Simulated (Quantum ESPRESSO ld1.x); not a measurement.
All-electron atom: the protactinium ion Pa32+ in [Xe] 4f3 6s2 (not the ground configuration).

All-electron calculation, Dirac Kohn-Sham, PW91, spin-unpolarised, spherical densities, point nucleus; open shells are shared between the two j in proportion to 2j + 1. Program: ld1.x of Quantum ESPRESSO 7.5.

Energy parts (eV):
part                    energy
total                  -725882
kinetic                 890507
electron-nucleus      -1802196
Hartree                 197136
exchange-correlation    -11328

Orbitals (lengths in bohr, moments of r in powers of bohr; <r^-3> diverges for s and p1/2; r(90%) holds 90 % of the orbital's charge):
orbital     occ.  eigenvalue (eV)  <r^-3>  r(90%)      <r>  <1/r>  small-component weight
1s1/2          2          -114048       -  0.0256  0.01386  120.7                1.24e-01
2s1/2          2         -22248.5       -  0.0909  0.05746  30.40                2.92e-02
2p1/2          2         -21482.2       -  0.0788  0.04662  30.28                2.93e-02
2p3/2          4         -17858.5   33920  0.0922  0.05673  22.49                2.49e-02
3s1/2          2         -6549.14       -   0.220   0.1491  11.11                1.01e-02
3p1/2          2         -6205.66       -   0.212   0.1402  10.99                1.00e-02
3p3/2          4         -5366.39    8460   0.236   0.1580  8.945                8.74e-03
3d3/2          4         -4826.59    1497   0.212   0.1364  8.831                8.60e-03
3d5/2          6         -4655.62    1161   0.218   0.1417  8.415                8.28e-03
4s1/2          2         -2488.40       -   0.446   0.3128  4.992                4.00e-03
4p1/2          2         -2335.06       -   0.446   0.3096  4.892                3.91e-03
4p3/2          4         -2089.73    2536   0.488   0.3400  4.192                3.46e-03
4d3/2          4         -1848.97   436.1   0.486   0.3308  4.050                3.28e-03
4d5/2          6         -1800.92   332.1   0.497   0.3394  3.906                3.17e-03
4f5/2    1.28571         -1501.29   87.62   0.472   0.3135  3.707                2.88e-03
4f7/2    1.71429         -1487.36   82.63   0.477   0.3173  3.654                2.84e-03
5s1/2          2         -1206.73       -   0.807   0.5797  2.569                1.75e-03
5p1/2          2         -1137.69       -   0.823   0.5874  2.500                1.69e-03
5p3/2          4         -1052.10   904.2   0.883   0.6324  2.230                1.54e-03
5d3/2          0         -944.095   152.5   0.913   0.6465  2.125                1.43e-03
5d5/2          0         -927.379   116.5   0.929   0.6585  2.070                1.39e-03
6s1/2          2         -710.434       -    1.30   0.9505  1.539                9.39e-04
6p1/2          0         -676.178       -    1.34   0.9706  1.499                9.09e-04
6p3/2          0         -637.436   415.4    1.41    1.029  1.373                8.45e-04

The highest occupied level is 6s1/2 at -710.43 eV. The configuration is held as typed, so some empty levels lie below it. Summed over all electrons, <r^2> = 8.391 bohr^2, which gives a Langevin (diamagnetic) susceptibility term of -6.65 x 10^-6 cm^3/mol. The density falls to 0.001 e/bohr^3 at r = 1.79 bohr.

The calculation behind this took 0.94 s of wall time on one thread (processor not recorded).
